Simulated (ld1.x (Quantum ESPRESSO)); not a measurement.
## Building the RRKJ potential for uranium (U) (BLYP, scalar-relativistic).

U (Z = 92), norm-conserving RRKJ (Kleinman–Bylander form), made with ld1.x (Quantum ESPRESSO) 7.5 (BLYP, scalar-relativistic). Core [Xe] 4f14 5d10, reference 5f3 6s2 6p6 6d1 7s2 7p0. Waves: 6s (bound): rc 2.35 bohr; 6p (bound): rc 2.85 bohr; 6d (bound): rc 2.70 bohr; 5f (bound): rc 1.75 bohr. Local part: all-electron potential smoothed inside 2.60 bohr (lloc = -1). Core correction: a·sin(br)/r model core inside 1.25 bohr. rho0 = 0.01.

Occupied shells without a wave of their own: 7s. They enter only through the test configuration that unscreens the potential, and ld1.x also counts them in the model core charge.

Problem. Does this generation succeed?

Solution. No. ld1.x (Quantum ESPRESSO) 7.5 stopped with "run_pseudo: Errors in PS-KS equation": the pseudo-atom solver did not find the valence states with the expected number of nodes, which is the usual sign of a ghost state. Before that it printed "Warning: n=2, l=0 expected 1 nodes, found 2".

The run behind this lasted 0.56 s of wall time on one thread (processor not recorded).
